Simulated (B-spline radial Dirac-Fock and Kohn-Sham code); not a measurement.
K emission of Cm⁶⁺

System: the Cm⁶⁺ ion, configuration [Rn] 5f4.

The computed values come from a radial atomic solver: independent-particle radiative and Coulomb Auger rates from relativistic LDA hole-state orbitals, with Dirac-Fock energies.

| line | multipole | energy (eV) | rate (s⁻¹) | share (%) |
| --- | --- | --- | --- | --- |
| K-L1 | M1 | 103696.3 | 2.60e+14 | 0.159 |
| K-L2 | E1 | 104576.3 | 4.93e+16 | 30.1 |
| K-L3 | E1 | 109258.4 | 7.74e+16 | 47.3 |
| K-M1 | M1 | 121881.5 | 8.37e+13 | 0.0511 |
| K-M2 | E1 | 122280.3 | 8.88e+15 | 5.42 |
| K-M3 | E1 | 123380.2 | 1.77e+16 | 10.8 |
| K-M4 | E2 | 124000.2 | 3.45e+14 | 0.211 |
| K-M5 | E2 | 124215.1 | 3.84e+14 | 0.235 |
| K-N1 | M1 | 126535.9 | 2.49e+13 | 0.0152 |
| K-N2 | E1 | 126718.6 | 2.25e+15 | 1.37 |
| K-N3 | E1 | 127014.2 | 4.68e+15 | 2.86 |
| K-N4 | E2 | 127303.4 | 1.05e+14 | 0.0641 |
| K-N5 | E2 | 127357.0 | 1.17e+14 | 0.0716 |
| K-O2 | E1 | 127915.3 | 5.71e+14 | 0.349 |
| K-O3 | E1 | 127988.6 | 1.19e+15 | 0.727 |
| K-O4 | E2 | 128103.3 | 2.39e+13 | 0.0146 |
| K-O5 | E2 | 128114.5 | 2.66e+13 | 0.0163 |
| K-P2 | E1 | 128211.7 | 1.23e+14 | 0.0753 |
| K-P3 | E1 | 128227.3 | 2.55e+14 | 0.156 |

The listed lines hold 100.0 % of the radiative rate. The radiative width is 108 eV in the length form and 110 eV in the velocity form; the two differ because the transition energies are not eigenvalue differences of the potential that gave the orbitals. Kα2/Kα1 is 0.637 and Kβ/Kα is 0.290.
